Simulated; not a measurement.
Results of a calculation; reference values are marked as such.
Species: Cm LXXXIX. Configuration: [He] 2s2 2p4.

Level of theory: Dirac Kohn-Sham, PBE, spin-unpolarised, spherical densities, point nucleus; open shells fill j = l - 1/2 first (a radial shooting solver on a logarithmic mesh with Libxc functionals).

Energy parts (eV):
| part | energy |
|---|---|
| total | -491468.30 |
| kinetic | 679400.30 |
| electron-nucleus | -1188504.11 |
| Hartree | 22202.94 |
| exchange-correlation | -4567.42 |

Orbitals (lengths in bohr, moments of r in powers of bohr; <r^-3> diverges for s and p1/2):
1s1/2: occ. 2; eigenvalue (eV) -139231.8; <r^4> 1.535e-07; <r^2> 0.0002301; <1/r> 133.5
2s1/2: occ. 2; eigenvalue (eV) -34083.91; <r^4> 0.00001866; <r^2> 0.003238; <1/r> 34.82
2p1/2: occ. 2; eigenvalue (eV) -33480.05; <r^4> 0.00001035; <r^2> 0.002193; <1/r> 34.57
2p3/2: occ. 2; eigenvalue (eV) -28484.76; <r^4> 0.00002044; <r^-3> 43790; <r^2> 0.003254; <1/r> 24.54
3s1/2: occ. 0; eigenvalue (eV) -14172.01; <r^4> 0.0004894; <r^2> 0.01815; <1/r> 13.88
3p1/2: occ. 0; eigenvalue (eV) -13974.62; <r^4> 0.0003889; <r^2> 0.01580; <1/r> 13.77
3p3/2: occ. 0; eigenvalue (eV) -12542.95; <r^4> 0.0006044; <r^-3> 13890; <r^2> 0.01995; <1/r> 10.90
3d3/2: occ. 0; eigenvalue (eV) -12360.50; <r^4> 0.0003272; <r^-3> 2641; <r^2> 0.01405; <1/r> 10.78
3d5/2: occ. 0; eigenvalue (eV) -12038.91; <r^4> 0.0003723; <r^-3> 1971; <r^2> 0.01513; <1/r> 10.21

The highest occupied level is 2p3/2 at -28485 eV. The density falls to 0.001 e/bohr^3 at r = 0.24 bohr. Summed over all electrons, <r^2> = 0.01783 bohr^2, which gives a Langevin (diamagnetic) susceptibility term of -0.0141 x 10^-6 cm^3/mol.

The run behind this took 0.04 s of wall time on one thread (processor not recorded).
